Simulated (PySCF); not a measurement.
C₂H₉GaN₂, SMILES C[CH2][Ga]([NH2])[NH2] (PBE0/def2-SVP optimised geometry):

```
14

Ga    -0.300     0.675     0.000
C     -1.317    -1.012     0.005
C     -0.458    -2.274     0.014
H     -1.985    -1.004    -0.874
H     -1.990    -0.996     0.880
H      0.195    -2.318     0.900
H      0.199    -2.327    -0.870
H     -1.068    -3.193     0.017
N     -1.099     2.310     0.000
H     -2.101     2.447    -0.002
H     -0.606     3.193    -0.007
N      1.520     0.675     0.000
H      2.101     1.503    -0.008
H      2.079    -0.168    -0.005
```

Computed with PySCF with PBE0/def2-TZVP.

Problem. What are the frontier orbital energies and the dipole moment?

Solution. HOMO-2 -7.65 eV, HOMO-1 -7.31 eV, HOMO -6.52 eV, LUMO 0.42 eV, LUMO+1 0.84 eV; dipole moment 0.21 D.

On the same geometry PBE/def2-TZVP in PySCF 2.14.0 gives HOMO-2 -6.41 eV, HOMO-1 -5.88 eV, HOMO -5.11 eV, LUMO -0.41 eV, LUMO+1 0.04 eV; dipole moment 0.27 D.

Meta-Löwdin charges at PBE0/def2-TZVP: Ga1 0.67, C2 -0.43, C3 -0.32, H4 0.12, H5 0.12, H6 0.11, H7 0.11, H8 0.11, N9 -0.70, H10 0.23, H11 0.23, N12 -0.70, H13 0.23, H14 0.23.
